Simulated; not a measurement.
The ruthenium ion Ru2+, 42 electrons, occupied as [Ar] 3d10 4s2 4p5 4d7 (not the ground configuration). Method: scalar-relativistic Kohn-Sham, SCAN, spin-unpolarised, spherical densities, finite nucleus; meta-GGA in the generalised Kohn-Sham scheme; Fermi nuclear charge, rms radius 4.4809 fm; computed with a radial shooting solver on a logarithmic mesh with Libxc functionals.

Unscreened Slater integrals over Kohn-Sham orbitals (eV).

\begin{tabular}{lr}
integral & value \\ \hline
F0(4d,4d) & 16.537 \\
F2(4d,4d) & 8.2495 \\
F4(4d,4d) & 5.3823 \\
F0(4d,4p) & 18.701 \\
F2(4d,4p) & 9.1579 \\
G1(4d,4p) & 11.440 \\
G3(4d,4p) & 6.9804 \\
F0(4d,4s) & 19.299 \\
G2(4d,4s) & 8.3030 \\
F0(4d,3d) & 22.479 \\
F2(4d,3d) & 4.1256 \\
F4(4d,3d) & 1.7830 \\
G0(4d,3d) & 1.3079 \\
G2(4d,3d) & 1.4860 \\
G4(4d,3d) & 1.1225 \\
F0(4p,4p) & 21.951 \\
F2(4p,4p) & 11.557 \\
F0(4p,4s) & 22.937 \\
G1(4p,4s) & 15.594 \\
F0(4p,3d) & 28.428 \\
F2(4p,3d) & 6.6094 \\
G1(4p,3d) & 2.0926 \\
G3(4p,3d) & 2.0304 \\
F0(4s,4s) & 24.086 \\
F0(4s,3d) & 30.683 \\
G2(4s,3d) & 2.4730 \\
F0(3d,3d) & 64.507 \\
F2(3d,3d) & 31.942 \\
F4(3d,3d) & 20.333 \\
\end{tabular}

Derived for the open shells (J is the average intra-shell exchange parameter used in DFT+U). 4p: J = F2/5 = 2.311 eV. 4d: Racah B = F2/49 - 5 F4/441 = 0.1073 eV, C = 35 F4/441 = 0.4272 eV, C/B = 3.98, F4/F2 = 0.652, J = (F2 + F4)/14 = 0.9737 eV.

Time and hardware: the run behind this took 0.13 s (wall time) on one thread (processor not recorded).
